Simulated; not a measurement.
**Ligand exchange: ZnHBr + BH2(NH2) → ZnH(NH2) + BH2Br**

Gas-phase species: ZnHBr `[ZnH][Br]`, singlet; BH2(NH2), singlet; ZnH(NH2), singlet; BH2Br `BBr`, singlet. The partners trade Br for NH2: Zn–Br and B–NH2 bonds give way to Zn–NH2 and B–Br.

Shapes, held fixed at every level: PBE0-D4/def2-TZVP. Programs: an electronic-structure code. Electronic energies: no zero-point or thermal term.

```tsv
level	kind	ΔE (kJ/mol)	core time (sum over the molecules)
HF/def2-SVP	Hartree–Fock	+241.8	–
HF/def2-TZVPP	Hartree–Fock	+228.6	–
SPW92/def2-TZVPP	LDA	+199.1	7.4 s
B3LYP-D4/def2-TZVPP	global hybrid	+203.7	23 s
BHLYP-D4/def2-TZVPP	global hybrid	+215.4	15 s
PBE0-D4/def2-TZVPP	global hybrid	+204.6	18 s
r2SCAN0-D4/def2-TZVPP	global hybrid	+208.3	32 s
wB97M-V/def2-TZVPP	range-separated hybrid	+204.9	54 s
```

wB97M-V/def2-TZVPP gives ΔE = +204.9 kJ/mol; the levels span +199.1 to +241.8. The median of the levels is +206.6. No measured value is set beside it here. Relativity is left out for Br, Zn. Core time is wall time times threads, on shared x86 and Arm servers, and rough.

Time and hardware: 35 timed runs behind this (inputs of 3 to 6 atoms) needed 0.35 to 24 s of wall time each (median 2.1 s), on 2 threads (processor not recorded). The program was a development build.
